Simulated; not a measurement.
C4H2Na2⁺, that is (NaCCH)2 ring with one electron fewer. Total charge 1; doublet. Geometry r2SCAN-D4/def2-SVP, that of the neutral singlet; atoms count from 1.

```xyz
8

Na    0.084    0.177   -1.518
C    -1.829   -0.264   -0.157
C    -2.714   -0.486    0.687
Na   -0.082   -0.190    1.516
C     1.830    0.255    0.156
C     2.713    0.491   -0.686
H    -3.558   -0.681    1.332
H     3.555    0.697   -1.330
```

(1) Estimate the Mulliken populations from the PBE0/def2-TZVP orbitals of the program.

(2) Where does the spin sit?

(3) And the Mayer bond orders between heavy atoms (over 0.3)?

## Answers

(1) 
```csv
atom,charge (e),spin (α − β)
Na1,0.83,-0.01
C2,-0.22,0.20
C3,-0.34,0.32
Na4,0.83,-0.01
C5,-0.22,0.20
C6,-0.34,0.32
H7,0.23,-0.01
H8,0.23,-0.01
```
Mulliken values depend strongly on the basis.

(2) Summed by element: Na -0.01, C 1.04, H -0.02, of 1 unpaired in all. Largest on single atoms: C3 0.32, C6 0.32, C2 0.20.

(3) C2–C3 2.82 (1.24 Å); C5–C6 2.82 (1.24 Å).
